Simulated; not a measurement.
All-electron atom: At in [Hg] 6p5 (the NIST ground configuration). Method: Dirac Kohn-Sham, PBE, spin-unpolarised, spherical densities, finite nucleus; open shells fill j = l - 1/2 first; Fermi nuclear charge, rms radius 5.5391 fm; computed with a radial shooting solver on a logarithmic mesh with Libxc functionals.

Unscreened Slater integrals over Kohn-Sham orbitals (eV). Large and small components are both included.

F0(6p3/2,6p3/2): 8.8958
F2(6p3/2,6p3/2): 4.7271
F0(6p3/2,6p1/2): 9.5181
G2(6p3/2,6p1/2): 4.8653
F0(6p3/2,6s1/2): 10.189
G1(6p3/2,6s1/2): 5.7430
F0(6p3/2,5d5/2): 11.196
F2(6p3/2,5d5/2): 3.2258
G1(6p3/2,5d5/2): 1.0506
G3(6p3/2,5d5/2): 0.92900
F0(6p1/2,6p1/2): 10.325
F0(6p1/2,6s1/2): 11.239
G1(6p1/2,6s1/2): 7.4160
F0(6p1/2,5d5/2): 12.734
G3(6p1/2,5d5/2): 1.5322
F0(6s1/2,6s1/2): 12.497
F0(6s1/2,5d5/2): 14.846
G2(6s1/2,5d5/2): 2.9459
F0(5d5/2,5d5/2): 21.518
F2(5d5/2,5d5/2): 11.316
F4(5d5/2,5d5/2): 7.6084

Time and hardware: the calculation behind this took 0.18 s on one thread (processor not recorded).
